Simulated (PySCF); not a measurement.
Isomers of C7H8F4O, one GFN2-xTB conformer each. Single-point energies are computed at PBE0/pcSseg-1 (PySCF, gas phase, no added dispersion term), electronic only.

```tsv
SMILES	GFN2-xTB relative energy (kJ/mol)
O=C(F)C1(C(F)(F)F)CCCC1	0.0
CC1=CC[C@@](F)(C(F)(F)F)CO1	63.1
C[C@@H]1[C@@H](C(=O)F)C[C@@H]1C(F)(F)F	43.4
CC/C(=C(/C)C(=O)F)C(F)(F)F	90.8
```

Conformers: `[O:1]=[C:2]([F:3])[C:4]1([C:5]([F:6])([F:7])[F:8])[CH2:9][CH2:10][CH2:11][CH2:12]1` with O1–C2–C4–C5 0°, C2–C4–C9–C10 111°, C4–C9–C10–C11 32°, C9–C10–C11–C12 -43°, C10–C11–C12–C4 36°; `[CH3:1][C:2]1=[CH:3][CH2:4][C@@:5]([F:6])([C:7]([F:8])([F:9])[F:10])[CH2:11][O:12]1` with C2–C3–C4–C5 -11°, C3–C4–C5–F6 157°, C4–C5–C11–O12 -57°, C5–C11–O12–C2 45°; `[CH3:1][C@@H:2]1[C@@H:3]([C:4](=[O:5])[F:6])[CH2:7][C@@H:8]1[C:9]([F:10])([F:11])[F:12]` with C2–C3–C4–O5 91°, C1–C2–C3–C4 106°, C2–C3–C7–C8 12°, C3–C7–C8–C9 106°, C1–C2–C8–C7 133°; `[CH3:1][CH2:2]/[C:3](=[C:4](/[CH3:5])[C:6](=[O:7])[F:8])[C:9]([F:10])([F:11])[F:12]` with C1–C2–C3–C4 -92°, C3–C4–C6–O7 16°.

Task: What does PBE0/pcSseg-1 give for the same structures?

Result: 
```json
{"SMILES": "O=C(F)C1(C(F)(F)F)CCCC1", "PBE0/pcSseg-1 E (Eh)": "-745.35060", "PBE0/pcSseg-1 (kJ/mol)": "0.0", "GFN2-xTB (kJ/mol)": "0.0", "point group": "C1"}
{"SMILES": "C[C@@H]1[C@@H](C(=O)F)C[C@@H]1C(F)(F)F", "PBE0/pcSseg-1 E (Eh)": "-745.33139", "PBE0/pcSseg-1 (kJ/mol)": "50.4", "GFN2-xTB (kJ/mol)": "43.4", "point group": "C1"}
{"SMILES": "CC/C(=C(/C)C(=O)F)C(F)(F)F", "PBE0/pcSseg-1 E (Eh)": "-745.32264", "PBE0/pcSseg-1 (kJ/mol)": "73.4", "GFN2-xTB (kJ/mol)": "90.8", "point group": "C1"}
{"SMILES": "CC1=CC[C@@](F)(C(F)(F)F)CO1", "PBE0/pcSseg-1 E (Eh)": "-745.30945", "PBE0/pcSseg-1 (kJ/mol)": "108.0", "GFN2-xTB (kJ/mol)": "63.1", "point group": "C1"}
```

Both levels put the same isomer lowest; measured from each level's own lowest isomer, the values differ by up to 44.9 kJ/mol (CC1=CC[C@@](F)(C(F)(F)F)CO1: 63.1 against 108.0). As drawn, the lowest has a C=O bond and a quaternary carbon, which the highest lacks; the highest has a C=C bond outside aromatic rings, which the lowest lacks.

Task: Which frontier levels, dipoles and rotational constants go with these structures?

Result: 
```json
{"SMILES": "O=C(F)C1(C(F)(F)F)CCCC1", "HOMO (eV, PBE0/pcSseg-1)": "-9.16", "LUMO (eV)": "-0.72", "dipole (D)": "3.87", "A, B, C (MHz)": "1162, 1005, 703.4"}
{"SMILES": "C[C@@H]1[C@@H](C(=O)F)C[C@@H]1C(F)(F)F", "HOMO (eV, PBE0/pcSseg-1)": "-9.07", "LUMO (eV)": "-0.69", "dipole (D)": "1.19", "A, B, C (MHz)": "1943, 534.4, 476.8"}
{"SMILES": "CC/C(=C(/C)C(=O)F)C(F)(F)F", "HOMO (eV, PBE0/pcSseg-1)": "-8.39", "LUMO (eV)": "-2.41", "dipole (D)": "0.84", "A, B, C (MHz)": "1355, 694.7, 521.2"}
{"SMILES": "CC1=CC[C@@](F)(C(F)(F)F)CO1", "HOMO (eV, PBE0/pcSseg-1)": "-6.80", "LUMO (eV)": "0.61", "dipole (D)": "2.64", "A, B, C (MHz)": "1576, 742.2, 698.0"}
```

Run times: 4 timed runs behind this (PBE0/pcSseg-1 NMR shielding; inputs of 20 atoms) needed 69 s to 2.3 min of wall time each, on one thread of Arm Neoverse V1 (where recorded). Some hosts were shared with other jobs.
